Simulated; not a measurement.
The cluster C₂₂⁻. Charge -1, multiplicity 2. Geometry PBE-D4/def2-SVP; atoms count from 1.

```
atom   x (Å)    y (Å)   z (Å)
  C1  -4.124    7.284  -0.818
  C2   4.780   -8.414   0.934
  C3   4.128   -7.283   0.815
  C4  -3.504    6.173  -0.683
  C5  -2.868    5.036  -0.551
  C6  -2.244    3.924  -0.420
  C7  -1.607    2.789  -0.289
  C8  -6.017   10.681  -1.230
  C9  -5.378    9.533  -1.091
 C10  -0.338    0.544  -0.035
 C11  -4.760    8.423  -0.955
 C12   6.076  -10.655   1.165
 C13   0.292   -0.565   0.086
 C14   5.417   -9.516   1.047
 C15  -6.647   11.806  -1.364
 C16   6.723  -11.771   1.283
 C17   0.936   -1.698   0.209
 C18   2.844   -5.046   0.576
 C19  -0.980    1.678  -0.162
 C20   3.493   -6.177   0.698
 C21   2.212   -3.938   0.454
 C22   1.567   -2.806   0.331
```

Single mean-field runs in def2-TZVP are fitted with def2-universal-jkfit. The charge -1 doublet is spin-contaminated (final ⟨S²⟩ up to 1.16, 0.75 for a pure state). Another isomer (doublet) lies 1.49 eV lower at PBE0-D4/def2-TZVP; other spin states weren't run for this one.

(1) Estimate the Mulliken populations from the PBE0/def2-TZVP orbitals of the program.

(2) Where does the spin sit?

(3) And the Mayer bond orders between heavy atoms (over 0.3)?

Results:

(1) 
| atom | charge (e) | spin (α − β) |
| --- | --- | --- |
| C1 | 0.02 | -0.13 |
| C2 | -0.10 | -0.09 |
| C3 | 0.02 | 0.22 |
| C4 | -0.06 | 0.18 |
| C5 | -0.01 | -0.17 |
| C6 | -0.05 | 0.21 |
| C7 | -0.03 | -0.20 |
| C8 | 0.29 | 0.08 |
| C9 | 0.04 | -0.07 |
| C10 | -0.04 | -0.20 |
| C11 | -0.09 | 0.13 |
| C12 | 0.30 | -0.03 |
| C13 | -0.03 | 0.24 |
| C14 | 0.04 | 0.21 |
| C15 | -0.51 | 0.08 |
| C16 | -0.53 | 0.35 |
| C17 | -0.05 | -0.20 |
| C18 | -0.01 | 0.23 |
| C19 | -0.04 | 0.23 |
| C20 | -0.07 | -0.14 |
| C21 | -0.06 | -0.17 |
| C22 | -0.02 | 0.24 |
Mulliken values depend strongly on the basis.

(2) Summed by element: C 1.00, of 1 unpaired in all. Largest on single atoms: C16 0.35, C13 0.24, C22 0.24.

(3) C1–C4 2.08 (1.28 Å); C1–C11 1.73 (1.31 Å); C2–C3 1.73 (1.31 Å); C2–C14 2.08 (1.28 Å); C3–C20 2.07 (1.28 Å); C4–C5 1.74 (1.31 Å); C5–C6 2.07 (1.28 Å); C6–C7 1.74 (1.31 Å); C7–C19 2.07 (1.28 Å); C8–C9 1.87 (1.32 Å); C8–C15 1.10 (1.30 Å); C9–C11 2.08 (1.28 Å); C10–C13 2.06 (1.28 Å); C10–C19 1.74 (1.31 Å); C12–C14 1.88 (1.32 Å); C12–C16 1.09 (1.30 Å); C13–C17 1.74 (1.31 Å); C17–C22 2.06 (1.28 Å); C18–C20 1.74 (1.31 Å); C18–C21 2.07 (1.28 Å); C21–C22 1.74 (1.31 Å).
